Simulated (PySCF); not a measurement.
Someone meant to run HF/aug-cc-pVDZ (PySCF) on Cl2Se, singlet, geometry from GFN2-xTB.

Here is a job for PySCF.
```python
from pyscf import gto, scf

mol = gto.M(
    atom='''
Se    0.001365    0.001249    0.686465
Cl    1.041334    1.259457   -0.690832
Cl   -1.044063   -1.261955   -0.682097
''',
    basis='aug-cc-pvdz',
    charge=0,
    spin=1,
    verbose=4,
)

mf = scf.RHF(mol)
mf.kernel()
mf.analyze()
```

It wrote (shortened):

```
Traceback (most recent call last):
  File "input.py", line 3, in <module>
  File "site-packages/pyscf/gto/mole.py", line 119, in M
  File "site-packages/pyscf/gto/mole.py", line 2604, in build
  File "site-packages/pyscf/gto/mole.py", line 2392, in nelec
RuntimeError: Electron number 68 and spin 1 are not consistent
Note mol.spin = 2S = Nalpha - Nbeta, not 2S+1
```

Q: Why isn't this the intended calculation, and what should change?

A: spin was given the multiplicity 2S+1, but PySCF reads 2S. The program stops before any SCF cycle: `RuntimeError: Electron number 68 and spin 1 are not consistent`. Mend: spin=0.
```diff
     charge=0,
-    spin=1,
+    spin=0,
 )
```
The mended run converges to -3318.81917 Eh.
